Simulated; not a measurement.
Values are calculated unless marked as measured or tabulated.
Charge is removed step by step from the 7s down level of neutral oganesson, starting from [Rn] 5f14 6d10 7s(up 1, down 1) 7p6. Code: a radial shooting solver on a logarithmic mesh with Libxc functionals. Model: scalar-relativistic Kohn-Sham, PBEsol, spin-polarised, spherical densities, finite nucleus; Fermi nuclear charge, rms radius 6.14 fm (estimated from 0.836 A^(1/3) + 0.57 fm).

removed (e)  E - E(0) (eV)  eigenvalue (eV)  E minus straight line (eV)
0                    0.000          -27.819                       0.000
0.1                  2.825          -28.725                      -0.423
0.2                  5.742          -29.643                      -0.756
0.3                  8.751          -30.574                      -0.996
0.4                 11.853          -31.515                      -1.142
0.5                 15.050          -32.467                      -1.194
0.6                 18.343          -33.429                      -1.150
0.7                 21.732          -34.400                      -1.010
0.8                 25.218          -35.380                      -0.772
0.9                 28.803          -36.368                      -0.435
1                   32.487          -37.365                       0.000

Removing the whole electron costs 32.487 eV by Delta-SCF, against 27.819 eV from minus the eigenvalue at the starting occupation. Slater's transition state (half an electron removed) gives 32.467 eV. Integrating minus the eigenvalue over the occupation (Janak's theorem) gives 32.508 eV. In this scalar-relativistic scheme the density is built from large components alone, so the theorem holds only approximately. The mean slope of the eigenvalue, de/dn, is 9.55 eV per electron.

Timing: 11 timed runs behind this took 0.31 to 0.33 s of wall time each (median 0.32 s), on one thread (processor not recorded).
